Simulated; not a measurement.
Consider the isomerisation: `C=C1[SiH2]C1=C` → `C=C1C=C[SiH2]1`.

Program: an electronic-structure code. Geometries: PBE0-D4/def2-TZVP. ΔE: electronic, gas phase. CCSD(T)/CBS adds triple-zeta CCSD(T) − MP2 to the extrapolated MP2 energy (def2 sets, frozen cores). DFT in def2-TZVPP.

```
         species  r2SCAN-D4 energy (Eh)
`C=C1[SiH2]C1=C`             -445.36294
`C=C1C=C[SiH2]1`             -445.40287
```

Problem. Work out ΔE.

Solution. ΔE = (-445.40287) − (-445.36294) = -0.03993 Eh = -104.8 kJ/mol. CCSD(T)/CBS gives -118.2 kJ/mol.

Largest T1 diagnostic among the species: 0.013.

In def2-TZVPP, CCSD(T) changes the Hartree–Fock value by +15.0 kJ/mol (the triples alone add +3.4 kJ/mol) and MP2 changes it by +12.4 kJ/mol. From PBE to PBE0 (25 % exact exchange), in def2-TZVPP and without D4, ΔE moves by −12.3 kJ/mol.

Wall times of runs on species here: CCSD(T)/def2-TZVPP single point (2 runs), 1.7 min each. They ran on 4 threads of AMD EPYC 7R43 or Arm Neoverse V1. Shared hosts; development build.
